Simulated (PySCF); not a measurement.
F3Ti, doublet, geometry from GFN2-xTB of the parent state (such geometries of metal compounds can be far from the true shape) (the multiplicity is a formal guess); HF/STO-3G (PySCF).

The PySCF input:
```python
from pyscf import gto, scf

mol = gto.M(
    atom='''
Ti   -0.084751    0.131995    0.303328
F    -1.231442   -0.973391   -0.233743
F     0.048766    1.322898   -0.875294
F     1.389845   -0.672161    0.367570
''',
    basis='sto-3g',
    charge=0,
    spin=1,
    verbose=4,
)

mf = scf.ROHF(mol)
mf.kernel()
```

Output, abridged:

```
PySCF version 2.14.0

[INPUT] verbose = 4
[INPUT] num. atoms = 4
[INPUT] num. electrons = 49
[INPUT] charge = 0
[INPUT] spin (= nelec alpha-beta = 2S) = 1
[INPUT] symmetry False subgroup None
[INPUT] Mole.unit = angstrom
[INPUT] Symbol           X                Y                Z      unit          X                Y                Z       unit  Magmom
[INPUT]  1 Ti    -0.084751000000   0.131995000000   0.303328000000 AA   -0.160156178783   0.249434399812   0.573206845912 Bohr   0.0
[INPUT]  2 F     -1.231442000000  -0.973391000000  -0.233743000000 AA   -2.327088118287  -1.839442402117  -0.441710253534 Bohr   0.0
[INPUT]  3 F      0.048766000000   1.322898000000  -0.875294000000 AA    0.092154384191   2.499914910735  -1.654065938475 Bohr   0.0
[INPUT]  4 F      1.389845000000  -0.672161000000   0.367570000000 AA    2.626426405596  -1.270200201614   0.694606631606 Bohr   0.0

nuclear repulsion = 234.525362420705
number of shells = 17
number of NR pGTOs = 99
number of NR cGTOs = 33
basis = sto-3g
ecp = {}

******** <class 'pyscf.scf.rohf.ROHF'> ********
method = ROHF
initial guess = minao
damping factor = 0
level_shift factor = 0
DIIS = <class 'pyscf.scf.diis.CDIIS'>
diis_start_cycle = 1
diis_space = 8
diis_damp = 0
SCF conv_tol = 1e-09
SCF conv_tol_grad = None
SCF max_cycles = 50
direct_scf = True
direct_scf_tol = 1e-13
num. doubly occ = 24  num. singly occ = 1
Set gradient conv threshold to 3.16228e-05
init E= -1132.76317869963
  HOMO = -0.146469070774468  LUMO = 0.0540844617928273  gap/eV = 5.45734
cycle= 1 E= -1133.95543291593  delta_E= -1.19  |g|= 0.718  |ddm|=  2.1
  HOMO = -0.0953369949951923  LUMO = 0.208508809646995  gap/eV = 8.26807
cycle= 2 E= -1134.11182455104  delta_E= -0.156  |g|= 0.511  |ddm|= 1.32
  HOMO = 0.0238822095548867  LUMO = 0.316577333579454  gap/eV = 7.96464
cycle= 3 E= -1134.18756154265  delta_E= -0.0757  |g|= 0.026  |ddm|= 0.373
  HOMO = 0.0314376910163007  LUMO = 0.327926458856712  gap/eV = 8.06787
cycle= 4 E= -1134.18841452704  delta_E= -0.000853  |g|= 0.0048  |ddm|= 0.107
  HOMO = 0.031847597470965  LUMO = 0.327752089605192  gap/eV = 8.05197
cycle= 5 E= -1134.18843541188  delta_E= -2.09e-05  |g|= 0.00182  |ddm|= 0.0101
  HOMO = 0.0319025297588846  LUMO = 0.327856160166444  gap/eV = 8.05331
cycle= 6 E= -1134.18843966393  delta_E= -4.25e-06  |g|= 0.000401  |ddm|= 0.0064
  HOMO = 0.0318855065867809  LUMO = 0.327915983050094  gap/eV = 8.05540
cycle= 7 E= -1134.18843981919  delta_E= -1.55e-07  |g|= 7.58e-05  |ddm|= 0.00105
  HOMO = 0.0318993048802798  LUMO = 0.32790801002757  gap/eV = 8.05481
cycle= 8 E= -1134.18843982349  delta_E= -4.3e-09  |g|= 1.36e-05  |ddm|= 0.000142
  HOMO = 0.0318941415007203  LUMO = 0.32790826307827  gap/eV = 8.05495
cycle= 9 E= -1134.18843982366  delta_E= -1.71e-10  |g|= 2.87e-06  |ddm|= 3.35e-05
  HOMO = 0.031894260269229  LUMO = 0.32790785536913  gap/eV = 8.05494
Extra cycle  E= -1134.18843982367  delta_E= -4.55e-12  |g|= 1.19e-06  |ddm|= 4.15e-06
converged SCF energy = -1134.18843982367
```
